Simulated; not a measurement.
## Molecular dynamics of CH3OSi2, charge -1

input.yaml

```yaml
crystal:
  periodic: [false, false, false]
  atoms:
    - { symbol: C, position_ang: [-1.016219, 1.518718, -0.299198] }
    - { symbol: Si, position_ang: [-0.0842, 0.475914, 0.801154] }
    - { symbol: Si, position_ang: [-0.071703, -1.906585, 0.695619] }
    - { symbol: O, position_ang: [1.625452, -2.294303, 0.259503] }
    - { symbol: H, position_ang: [-1.152778, 2.580185, -0.078869] }
    - { symbol: H, position_ang: [-1.451939, 1.200118, -1.246873] }
    - { symbol: H, position_ang: [2.151387, -1.574046, -0.131335] }
total_charge: -1
basis:
  gaussian: { orbitals: "6-31G" }
hamiltonian:
  xc: pbe0
md:
  timestep: 0.5
  n_steps: 400
  ensemble: nve
  temperature: 100.0
  initial_velocities: maxwell_boltzmann
  seed: 607700
scf:
  lower_state_search: "off"
```

Command:

```bash
$ dft run input.yaml --threads 1 --pin off --max-ram 2048MiB --backend cpu --events-out ev --progress --plain --runs-dir out
```

It starts from a relaxed structure.

Output, in part (step lines, the closing report, with atoms numbered from 0; the dipole of an ion depends on the origin):

```
md step     0: t =     0.00 fs  T =   100.0 K  F+E_penalty+E_count = -18873.99512542 eV  E_kin = 0.064630 eV  conserved = -18873.93049542 eV  (16 SCF iters)
md step     1: t =     0.50 fs  T =    95.7 K  F+E_penalty+E_count = -18873.99228610 eV  E_kin = 0.061863 eV  conserved = -18873.93042360 eV  (17 SCF iters)
md step     2: t =     1.00 fs  T =    84.9 K  F+E_penalty+E_count = -18873.98511996 eV  E_kin = 0.054862 eV  conserved = -18873.93025778 eV  (17 SCF iters)
md step     3: t =     1.50 fs  T =    71.4 K  F+E_penalty+E_count = -18873.97619001 eV  E_kin = 0.046127 eV  conserved = -18873.93006336 eV  (16 SCF iters)
md step     4: t =     2.00 fs  T =    59.7 K  F+E_penalty+E_count = -18873.96851589 eV  E_kin = 0.038600 eV  conserved = -18873.92991539 eV  (16 SCF iters)
md step     5: t =     2.50 fs  T =    53.4 K  F+E_penalty+E_count = -18873.96440641 eV  E_kin = 0.034541 eV  conserved = -18873.92986580 eV  (15 SCF iters)
md step     6: t =     3.00 fs  T =    53.7 K  F+E_penalty+E_count = -18873.96464701 eV  E_kin = 0.034725 eV  conserved = -18873.92992193 eV  (15 SCF iters)
md step     7: t =     3.50 fs  T =    59.3 K  F+E_penalty+E_count = -18873.96837588 eV  E_kin = 0.038327 eV  conserved = -18873.93004867 eV  (16 SCF iters)
[... lines left out ...]
md step   397: t =   198.50 fs  T =    66.0 K  F+E_penalty+E_count = -18873.97283207 eV  E_kin = 0.042666 eV  conserved = -18873.93016646 eV  (16 SCF iters)
md step   398: t =   199.00 fs  T =    53.4 K  F+E_penalty+E_count = -18873.96444440 eV  E_kin = 0.034485 eV  conserved = -18873.92995919 eV  (16 SCF iters)
md step   399: t =   199.50 fs  T =    45.3 K  F+E_penalty+E_count = -18873.95913534 eV  E_kin = 0.029291 eV  conserved = -18873.92984409 eV  (15 SCF iters)
md step   400: t =   200.00 fs  T =    44.6 K  F+E_penalty+E_count = -18873.95869039 eV  E_kin = 0.028817 eV  conserved = -18873.92987309 eV  (15 SCF iters)
Total energy: -18873.95871424 eV, -693.6051895198 hartree
Atom 0 at    -0.894688     1.495808    -0.387723 Å, force     0.442821    -0.157435     0.964498 eV/Å
Atom 1 at    -0.156105     0.467456     0.858746 Å, force     0.049446    -0.099428    -0.002296 eV/Å
Atom 2 at    -0.055537    -1.916875     0.746798 Å, force     0.121515    -0.008569    -0.017507 eV/Å
Atom 3 at     1.614475    -2.240857     0.159796 Å, force    -0.429654    -0.623357     0.379744 eV/Å
Atom 4 at    -0.993502     2.551064    -0.199772 Å, force    -0.112782     0.555253    -0.032776 eV/Å
Atom 5 at    -1.246879     1.149937    -1.326615 Å, force    -0.386240    -0.274120    -0.969056 eV/Å
Atom 6 at     2.066165    -1.547699    -0.323871 Å, force     0.314894     0.607656    -0.322606 eV/Å
Dipole moment:     0.144325     0.149531    -0.553903 e Å
```

The steps, from the saved trajectory:

| time (fs) | T (K) | potential energy less start (eV) | conserved less start (meV/atom) |
| --- | --- | --- | --- |
| 0 | 100 | 0.000 | 0.00 |
| 6.5 | 58 | 0.028 | 0.05 |
| 13 | 55 | 0.030 | 0.06 |
| 19.5 | 52 | 0.031 | 0.07 |
| 26 | 67 | 0.022 | 0.03 |
| 32.5 | 67 | 0.021 | 0.03 |
| 39 | 47 | 0.035 | 0.06 |
| 45.5 | 41 | 0.039 | 0.06 |
| 52 | 41 | 0.039 | 0.06 |
| 58.5 | 68 | 0.021 | 0.01 |
| 65 | 37 | 0.041 | 0.06 |
| 71.5 | 50 | 0.033 | 0.05 |
| 78 | 27 | 0.048 | 0.08 |
| 84.5 | 56 | 0.028 | 0.02 |
| 91 | 64 | 0.023 | 0.03 |
| 97.5 | 38 | 0.040 | 0.06 |
| 104 | 45 | 0.036 | 0.07 |
| 110.5 | 39 | 0.040 | 0.06 |
| 117 | 58 | 0.027 | 0.01 |
| 123.5 | 39 | 0.040 | 0.05 |
| 130 | 40 | 0.039 | 0.05 |
| 136.5 | 21 | 0.051 | 0.09 |
| 143 | 48 | 0.034 | 0.03 |
| 149.5 | 54 | 0.030 | 0.03 |
| 156 | 41 | 0.038 | 0.04 |
| 162.5 | 35 | 0.042 | 0.08 |
| 169 | 36 | 0.042 | 0.06 |
| 175.5 | 72 | 0.018 | 0.02 |
| 182 | 58 | 0.028 | 0.05 |
| 188.5 | 52 | 0.032 | 0.05 |
| 195 | 42 | 0.038 | 0.09 |

All steps were run. The conserved energy stayed within 0.1 meV per atom of its start (net change 0.089 meV per atom), so the integration is sound. Over the second half the temperature averaged 0.47 of the 100 K drawn at the start: a run that starts near a minimum puts about half its kinetic energy into the potential. A run of 0.2 ps of so small a system gives no equilibrium averages. Limits of this set-up: no polarisation functions, an anion without diffuse functions.

The same pairs are bonded in the first frame and the last. Pairs count as bonded within 1.25 times the sum of covalent radii (0.12 Å more for H–H).

Last frame:

```xyz
7
Properties=species:S:1:pos:R:3
C -0.895 1.496 -0.388
Si -0.156 0.468 0.859
Si -0.056 -1.917 0.747
O 1.615 -2.241 0.160
H -0.994 2.551 -0.200
H -1.247 1.150 -1.327
H 2.066 -1.548 -0.324
```

Time of the run: 7.5 min on 1 thread of Arm Neoverse V2, on a shared host, peak memory 0.093 GiB.
